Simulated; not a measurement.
The numbers below are computed, except where a source is named.
All-electron atom: Th I in [Rn] 6d2 7s2 (the NIST ground configuration). Level of theory: scalar-relativistic Kohn-Sham, LDA (Slater exchange, VWN5 correlation), spin-polarised, spherical densities, point nucleus; open shells are filled with parallel spins first (spin-orbit coupling, left out, can overturn this in heavy ions); hard spherical wall at 6 bohr (a radial shooting solver on a logarithmic mesh with Libxc functionals).

Unscreened Slater integrals over Kohn-Sham orbitals (eV). They are taken over the spin-up orbitals. Empty in this configuration: 7p.

integral,value
"F0(6d,6d)",8.6526
"F2(6d,6d)",4.7067
"F4(6d,6d)",3.1634
"F0(6d,7s)",7.7331
"G2(6d,7s)",3.1559
"F0(6d,6p)",10.010
"F2(6d,6p)",4.6843
"G1(6d,6p)",4.9541
"G3(6d,6p)",3.1063
"F0(6d,6s)",10.426
"G2(6d,6s)",2.3195
"F0(6d,7p)",7.2805
"F2(6d,7p)",3.4941
"G1(6d,7p)",2.1543
"G3(6d,7p)",1.7894
"F0(7s,7s)",7.2106
"F0(7s,6p)",8.4694
"G1(7s,6p)",1.0209
"F0(7s,6s)",8.7177
"G0(7s,6s)",0.43688
"F0(7s,7p)",6.8793
"G1(7s,7p)",4.3418
"F0(6p,6p)",12.923
"F2(6p,6p)",7.0418
"F0(6p,6s)",14.124
"G1(6p,6s)",8.7946
"F0(6p,7p)",7.9303
"F2(6p,7p)",2.6513
"G0(6p,7p)",0.56170
"G2(6p,7p)",0.80539
"F0(6s,6s)",15.903
"F0(6s,7p)",8.1878
"G1(6s,7p)",1.0454
"F0(7p,7p)",6.6396
"F2(7p,7p)",3.8503

Derived for the open shells (J is the average intra-shell exchange parameter used in DFT+U). 6d: Racah B = F2/49 - 5 F4/441 = 0.06019 eV, C = 35 F4/441 = 0.2511 eV, C/B = 4.17, F4/F2 = 0.672, J = (F2 + F4)/14 = 0.5622 eV.

Timing: the run behind this took 0.35 s of wall time on one thread (processor not recorded).
